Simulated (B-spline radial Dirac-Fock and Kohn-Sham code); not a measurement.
Energy-loss ionisation edge N2 (4p1/2) of At

System: neutral astatine, [Xe] 4f14 5d10 6s2 6p5. The computed values come from a radial atomic solver: the first Born approximation with generalised oscillator strengths from a Dirac-Hartree-Slater potential (longitudinal and transverse terms; continuum final states only, so no white lines or fine structure). The edge is taken at 886.0 eV (tabulated value).

Partial cross sections σ(β, Δ) in barn, integrated over a window Δ above the edge and up to the collection semi-angle β, for parallel illumination:

| E₀ (kV) | β (mrad) | Δ = 25 eV | Δ = 50 eV | Δ = 100 eV | Δ = 200 eV | Δ = 300 eV |
| --- | --- | --- | --- | --- | --- | --- |
| 60 | 10 | 10.3 | 20.0 | 37.6 | 67.1 | 90.3 |
| 60 | 20 | 21.7 | 42.4 | 80.9 | 148 | 203 |
| 60 | 50 | 41.4 | 81.8 | 158 | 299 | 424 |
| 80 | 20 | 21.4 | 41.9 | 80.4 | 148 | 204 |
| 100 | 5 | 5.20 | 10.0 | 18.8 | 33.3 | 44.5 |
| 100 | 10 | 12.0 | 23.3 | 44.3 | 80.1 | 109 |
| 100 | 50 | 35.7 | 70.5 | 136 | 261 | 374 |
| 100 | 100 | 51.3 | 102 | 196 | 382 | 561 |
| 120 | 100 | 47.2 | 93.5 | 181 | 352 | 518 |
| 200 | 10 | 12.9 | 25.2 | 48.4 | 89.1 | 123 |
| 200 | 100 | 37.2 | 73.9 | 143 | 278 | 410 |
| 300 | 5 | 8.54 | 16.6 | 31.8 | 58.0 | 79.7 |
| 300 | 20 | 18.5 | 36.6 | 70.8 | 134 | 190 |
| 300 | 50 | ? | ? | ? | ? | ? |

**Question.** Give the row for 300 kV and 50 mrad.

**Answer.** 28.4 b for 25 eV, 56.2 b for 50 eV, 109 b for 100 eV, 211 b for 200 eV, 308 b for 300 eV.
